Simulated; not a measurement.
Reading a saddle point

A first-order saddle point of BAsH5Br, closed shell, PBE0-D4/def2-TZVP, with one imaginary mode of 215i cm⁻¹:

B1  (-0.780, -0.252, -0.493)
Br2  (1.332, -0.918, -1.589)
H3  (-1.208, -1.348, -0.330)
H4  (-1.157, 0.483, -1.348)
H5  (0.814, -0.194, -0.310)
As6  (-0.344, 0.717, 1.272)
H7  (0.703, 1.733, 0.855)
H8  (0.641, -0.222, 1.943)
(Å)

Basis: def2-TZVPP and def2-QZVPP; cores frozen in the correlated methods. Filled d shells of the heavier atoms are correlated. The def2 sets are not built for correlating such inner shells, so the correlated values are less sure here. Extrapolation: Hartree–Fock as exp(−7.88 √X), correlation as X^−2.97.

Which contacts change along the imaginary mode, and what lies on either side? (Judge from chemistry; the calculation decides.)

By the calculation: The step is BH₂Br ([BH2][Br]) + AsH₃ → BAsH₄ ([BH2][AsH2]) + HBr, with the molecules in contact on both sides. Shortening one way: B1–As6, Br2–H5; lengthening the same way: B1–Br2, H5–As6.
```tsv
pair	one side (Å)	saddle (Å)	other side (Å)
B1–As6	3.55	2.06	2.02
Br2–H5	3.56	1.56	1.42
B1–Br2	1.90	2.47	2.57
H5–As6	1.53	2.16	3.37
```

Which side is lower, and how far does the saddle lie above each? (To be estimated.)

By the calculation: The side with B1–Br2, H5–As6 short is lower by 61.2 kJ/mol; the saddle lies 89.6 kJ/mol above it and 28.4 kJ/mol above the other (CCSD(T) at an estimated basis limit (MP2 extrapolated from triple and quadruple zeta, plus CCSD(T) − MP2 in triple zeta); electronic energies).

No T1 diagnostic of these runs exceeds 0.012. The end structure is not quite a true minimum (one mode of 64i cm⁻¹).

Labels in which every atom is bracketed show which atoms are joined, not bond orders.

For scale, one of the runs: CCSD(T)/def2-TZVPP, 197 basis functions (an equivalent command: `dft run in.yaml --threads 4`). Hardware: 4 CPU threads, shared host. Wall time 110 s; peak host memory 2.4 GiB.
